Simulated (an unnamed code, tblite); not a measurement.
Removing and adding an electron: Cu(THT)(SH) (C₄H₉CuS₂). Total charge 0; singlet. Geometry: B3LYP-D4/def2-SVP. The unnamed code, gas phase; energy differences of separate SCF runs; the oxidised species was run as a doublet alone; the reduced species was run as a doublet alone.

```tsv
atom	x (Å)	y (Å)	z (Å)
Cu1	1.657	0.887	1.355
S2	1.078	0.732	-0.807
C3	-0.710	1.258	-0.665
C4	-1.552	-0.023	-0.745
C5	-0.713	-1.180	-0.189
C6	0.653	-1.073	-0.858
H7	-0.924	1.967	-1.476
H8	-0.823	1.777	0.296
H9	-2.497	0.104	-0.194
H10	-1.810	-0.231	-1.796
H11	-0.594	-1.079	0.903
H12	-1.177	-2.159	-0.389
H13	1.449	-1.625	-0.343
H14	0.623	-1.384	-1.914
S15	2.005	0.901	3.481
H16	3.336	1.127	3.341
```

The xTB rows come from tblite. LC-ωPBE has ω = 0.4 bohr⁻¹. HOMO above LUMO, or a gap near zero within one spin, warns that the state may not be the lowest or that an electron is smeared out.

```csv
level,−HOMO (eV),vertical IE (eV),−LUMO (eV),vertical EA (eV),HOMO–LUMO gap (eV),IE − EA (eV),remarks
GFN1-xTB,9.67,12.96,6.84,3.82,2.83,9.14,–
GFN2-xTB,8.59,12.18,7.01,4.26,1.57,7.93,–
PBE-D4/def2-SVP,3.95,–,1.10,-1.19,2.85,–,"HOMO above zero (-1 doublet), gap within one spin near zero (-1 doublet)"
PBE-D4/def2-TZVP,4.41,7.48,1.49,–,2.92,–,–
PBE0-D4/def2-SVP,5.11,–,0.16,-1.38,4.95,–,HOMO above zero (-1 doublet)
PBE0-D4/def2-TZVP,5.51,7.57,0.56,–,4.95,–,–
LC-ωPBE/def2-TZVP,8.13,7.63,-1.68,–,9.80,–,–
```

   A HOMO above zero means that the electron is unbound at that level or that self-interaction error raises the level; the energy of removing that electron tells which. Raw xTB energy differences between charge states are shifted by several eV; the methods need an empirical correction for them. Sets without diffuse functions give affinities that are too small. A negative affinity means that the extra electron isn't bound; its size then hangs on the basis.

Cost (inputs of 16 atoms), wall time on AMD EPYC 7B13 or Arm Neoverse V2, for example: PBE-D4/def2-TZVP single point in the unnamed code (2 runs), 4.8 to 11 s each on 4 threads; PBE0-D4/def2-SVP single point in the unnamed code (2 runs), 3.6 to 14 s each on 4 threads; PBE0-D4/def2-TZVP single point in the unnamed code (2 runs), 9.5 to 25 s each on 4 threads. Each time covers all that its run computed. The hosts were shared with other jobs. The unnamed code was a development build.
